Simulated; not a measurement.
# Match the barriers

Saddle point of CH7BN2, singlet (CH₇BN₂ ([CH3][NH][BH][NH2]) → CH₅N ([CH3][NH2]) + BNH₂ ([BH][NH]) (still joined by a long B–N bond); bonds formed: N2–H5; bonds broken: N4–H5; bonds weakened to dative contacts: B1–N2), PBE0-D4/def2-TZVP structure:

| atom | x (Å) | y (Å) | z (Å) |
| --- | --- | --- | --- |
| B1 | 0.4323 | -1.0977 | 0.2644 |
| N2 | -0.2481 | 0.2948 | 0.4819 |
| C3 | -1.0048 | 0.8887 | -0.6141 |
| N4 | 1.7265 | -0.6976 | 0.3437 |
| H5 | 1.0074 | 0.4434 | 0.5353 |
| H6 | -0.1718 | -2.1139 | 0.0831 |
| H7 | -0.7366 | 0.3944 | 1.3651 |
| H8 | -1.9334 | 0.3454 | -0.8103 |
| H9 | -1.2463 | 1.9316 | -0.3995 |
| H10 | -0.3933 | 0.8575 | -1.5174 |
| H11 | 2.5681 | -1.2466 | 0.2678 |

Program: an electronic-structure code. Basis: def2-TZVPP, with def2-QZVPP for the basis limit. Cores are frozen in the correlated methods. B3LYP uses VWN-RPA correlation. Extrapolation: Hartree–Fock as exp(−7.88 √X), correlation as X^−2.97. Four methods, as single points on the PBE0-D4 structures, gave these electronic barriers from the start structure: 2.184, 2.556, 2.788, 3.145 eV.

(1) The methods were, in alphabetical order, B3LYP-D4, BHLYP-D4, HF, SPW92. Which gave which? (Judge from chemistry; the calculation decides.)

No T1 diagnostic of these runs exceeds 0.015.

## Answers

(1) By the calculation: SPW92 2.184; B3LYP-D4 2.556; BHLYP-D4 2.788; HF 3.145 eV. For comparison, CCSD(T) at an estimated basis limit (MP2 extrapolated from triple and quadruple zeta, plus CCSD(T) − MP2 in triple zeta) gives 2.531 eV.

Labels in which every atom is bracketed show which atoms are joined, not bond orders.

For scale, one of the runs: CCSD(T)/def2-TZVPP, 222 basis functions, launched by `dft run in.yaml --threads 4 --pin off --events-out ev --progress --plain --max-ram 9574MiB`. The run took 58 s on 4 CPU threads of an Arm Neoverse V1 (shared host), with 3.7 GiB of host memory at its peak.
